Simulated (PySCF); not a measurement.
Electron correlation in Lr²⁺ (lawrencium, charge +2)

[Rn] 5f14 7s1, 2S determinant. Computed with PySCF 2.14 in cc-pVDZ-X2C, with the spin-free X2C one-electron Hamiltonian (Gaussian nucleus). Frozen: [Xe] 4f14 5d10; 23 electrons correlated.

```csv
level,correlation energy (mhartree)
CCSD,-845.02
(T),-16.48
CCSD(T),-861.50
```

Diagnostics: T1 = 0.0066, D1 = 0.0296, largest double amplitude 0.016.

Cost of the coupled-cluster step: roughly 18 core-seconds, for 23 correlated electrons.
